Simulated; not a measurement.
Results of a calculation; reference values are marked as such.
All-electron atom: Ce+ in [Xe] 4f1 5d2.

Code: a radial shooting solver on a logarithmic mesh with Libxc functionals. Model: scalar-relativistic Kohn-Sham, TASK exchange with Perdew-Wang LDA correlation, spin-polarised, spherical densities, finite nucleus; open shells are filled with parallel spins first (spin-orbit coupling, left out, can overturn this in heavy ions); meta-GGA in the generalised Kohn-Sham scheme; Fermi nuclear charge, rms radius 4.8771 fm.

Energy parts (hartree):
| part | energy |
|---|---|
| total | -8859.2564 |
| kinetic | 9388.2062 |
| electron-nucleus | -21452.1230 |
| Hartree | 3412.5357 |
| exchange-correlation | -207.8753 |

Orbitals (lengths in bohr, moments of r in powers of bohr):
1s up: occ. 1; eigenvalue (hartree) -1482.469; <r^4> 1.783e-06
1s down: occ. 1; eigenvalue (hartree) -1482.469; <r^4> 1.783e-06
2s up: occ. 1; eigenvalue (hartree) -238.4277; <r^4> 0.0002946
2s down: occ. 1; eigenvalue (hartree) -238.4245; <r^4> 0.0002946
2p up: occ. 3; eigenvalue (hartree) -213.5090; <r^4> 0.0002157
2p down: occ. 3; eigenvalue (hartree) -213.5068; <r^4> 0.0002156
3s up: occ. 1; eigenvalue (hartree) -51.76581; <r^4> 0.01197
3s down: occ. 1; eigenvalue (hartree) -51.75101; <r^4> 0.01196
3p up: occ. 3; eigenvalue (hartree) -43.80829; <r^4> 0.01250
3p down: occ. 3; eigenvalue (hartree) -43.79321; <r^4> 0.01249
3d up: occ. 5; eigenvalue (hartree) -32.47277; <r^4> 0.01039
3d down: occ. 5; eigenvalue (hartree) -32.45946; <r^4> 0.01038
4s up: occ. 1; eigenvalue (hartree) -10.73934; <r^4> 0.3100
4s down: occ. 1; eigenvalue (hartree) -10.69702; <r^4> 0.3104
4p up: occ. 3; eigenvalue (hartree) -8.11742; <r^4> 0.4063
4p down: occ. 3; eigenvalue (hartree) -8.07489; <r^4> 0.4068
4d up: occ. 5; eigenvalue (hartree) -4.31538; <r^4> 0.6835
4d down: occ. 5; eigenvalue (hartree) -4.27116; <r^4> 0.6833
4f up: occ. 1; eigenvalue (hartree) -0.31348; <r^4> 8.450
5s up: occ. 1; eigenvalue (hartree) -1.72484; <r^4> 10.80
5s down: occ. 1; eigenvalue (hartree) -1.66967; <r^4> 10.38
5p up: occ. 3; eigenvalue (hartree) -1.06561; <r^4> 20.39
5p down: occ. 3; eigenvalue (hartree) -0.99730; <r^4> 18.79
5d up: occ. 2; eigenvalue (hartree) -0.26136; <r^4> 130.8

The highest occupied level is 5d up at -7.112 eV. The density falls to 0.001 e/bohr^3 at r = 4.26 bohr. The spin density at the nucleus is -5.169 e/bohr^3 (1s 0.152, 2s -0.353, 3s -1.912, 4s 0.481, 5s -3.537). The electron density at the nucleus is 3.986e+05 e/bohr^3 (large components only). For comparison, the ionisation energy in NIST's Atomic Spectra Database is 10.96 eV (semi-empirical). In exact Kohn-Sham theory the highest level is minus the ionisation energy, but local and semilocal functionals leave it too shallow, through self-interaction and a potential that decays too fast; potentials with the right tail come closer.

Empty levels of this run are not shown, since the potential may be unsettled where no density lies.

The run behind this took 0.27 s of wall time on one thread (processor not recorded).
